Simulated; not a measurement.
`B[SiH2]C(F)Cl` and `BOC(F)Cl` differ in one atom or group.

PBE0-D4/def2-TZVP geometries, multiplicity 1. Each molecule was computed in one conformer, which needn't be the lowest.

| property | `B[SiH2]C(F)Cl` |
| --- | --- |
| HOMO energy (ωB97M-V/def2-TZVPP) / eV | -10.29 |
| HOMO energy (PBE0/def2-TZVPP) / eV | -8.08 |
| size of the dipole moment (B3LYP/def2-TZVPP) / D | 2.08 |
| size of the dipole moment (PBE/def2-TZVPP) / D | 1.89 |
| LUMO energy (PBE0/def2-TZVPP) / eV | -2.76 |
| HOMO energy (PBE/def2-TZVPP) / eV | -6.73 |

(1) Give the same properties after the change, and the shifts. (An estimate is asked.)

Answers

(1) Computed: 
```json
{"property": "HOMO energy (ωB97M-V/def2-TZVPP) / eV", "`BOC(F)Cl`": "-11.66", "shift": "-1.37"}
{"property": "HOMO energy (PBE0/def2-TZVPP) / eV", "`BOC(F)Cl`": "-9.32", "shift": "-1.24"}
{"property": "size of the dipole moment (B3LYP/def2-TZVPP) / D", "`BOC(F)Cl`": "1.74", "shift": "-0.34"}
{"property": "size of the dipole moment (PBE/def2-TZVPP) / D", "`BOC(F)Cl`": "1.52", "shift": "-0.37"}
{"property": "LUMO energy (PBE0/def2-TZVPP) / eV", "`BOC(F)Cl`": "-1.21", "shift": "1.55"}
{"property": "HOMO energy (PBE/def2-TZVPP) / eV", "`BOC(F)Cl`": "-7.86", "shift": "-1.13"}
```

With PBE0 the HOMO falls by 1.24 eV and the LUMO rises by 1.55 eV, so the gap widens by about 2.79 eV. PBE moves the HOMO by -1.13 eV and ωB97M-V by -1.37 eV. Dipoles are sizes alone; their direction can turn.

B3LYP here is the variant with VWN-RPA as its local correlation; programs differ in this.

Positive LUMOs are unbound, so they and the gaps depend on the basis.

Wall times of runs on species here (8 to 10 atoms): PBE0-D4/def2-TZVPP single point (2 runs), 3.1 to 4 s each on 2 to 4 threads; B97M-V/def2-TZVPP single point, 14 s on 2 threads; wB97M-V/def2-TZVPP single point (2 runs), 12 to 16 s each on 2 to 4 threads; PBE0-D4/def2-TZVP relaxation (2 runs), 54 to 55 s each on 2 to 4 threads; PBE0-D4/def2-TZVP vibrational analysis, 2.7 min on 2 threads. The processor was Arm Neoverse V1. The hosts were shared, so the times are rough. The program was a development build.
